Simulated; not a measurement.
`CCB(N)Br` + H₂ → `NBBr` + ethane at 400 K and 1 bar (hydrogenolysis of a B–C bond).

Computed with an electronic-structure code on PBE0-D4/def2-TZVP structures; ΔE is electronic, products minus reactants. CBS: MP2 limit from def2 TZ/QZ plus the TZ coupled-cluster correction, frozen cores. This one scheme is used for every species. For Br outer-core shells are correlated without core-valence functions, which leaves a few kJ/mol of doubt a bond. Scalar relativity is left out up to krypton. One conformer a species, not always the lowest.

```csv
species,CCSD(T)/CBS energy (Eh),H − E (kJ/mol),S (J/(mol·K))
`CCB(N)Br`,-2733.23996,290.2,384.3
H₂,-1.17544,38.0,139.0
`NBBr`,-2654.70322,126.8,298.9
`CC`,-79.71954,213.5,244.3
```

H − E and S are ideal-gas, rigid-rotor, harmonic terms from PBE0-D4/def2-TZVP, for one conformer and one mirror image of each species. For small species the MP2-based limit differs from directly extrapolated CCSD(T) by up to some mEh (0.8 for H₂); such offsets cancel only in part. 1 Eh = 2625.50 kJ/mol, R = 8.31446 J/(mol·K).

Q: By hand: ΔE, ΔH, ΔS and ΔG.

A: ΔE = (-2654.70322) + (-79.71954) − (-2733.23996) − (-1.17544) = -0.00736 Eh = -19.3 kJ/mol. Δ(H − E) = 126.8 + 213.5 − 290.2 − 38.0 = 12.1, so ΔH = -7.2 kJ/mol. ΔS = 298.9 + 244.3 − 384.3 − 139.0 = 19.9 J/(mol·K). ΔG = -7.2 − 400 × (19.9)/1000 = -15.2 kJ/mol.

Q: By hand: the equilibrium constant, and the temperature at which ΔG would vanish if ΔH and ΔS stayed fixed.

A: log₁₀ K = −ΔG/(RT ln 10) = 2.0. ΔH and −TΔS have one sign here, so there is no such temperature.

TΔS isn't small against ΔH here. A doubt of 5 kJ/mol in ΔE shifts log₁₀ K by 0.7 here. Other conformers and mirror images would add mixing entropy, several J/(mol·K) or more a flexible species. Modes under 60 cm⁻¹, often nearly free rotors, make the harmonic entropy too high. These are equilibria of isolated gas molecules and say nothing of rates. Largest T1 diagnostic: 0.010 (customary marks: 0.02 for closed shells, 0.045 for open ones).

Wall times of runs on species here (2 to 12 atoms): PBE0-D4/def2-TZVP relaxation (4 runs), 0.15 to 35 s each; PBE0-D4/def2-TZVP vibrational analysis (4 runs), 0.15 s to 2.9 min each. They ran on 2 to 4 threads of Arm Neoverse V2 (where recorded). Some hosts were shared, and the program was a development build.
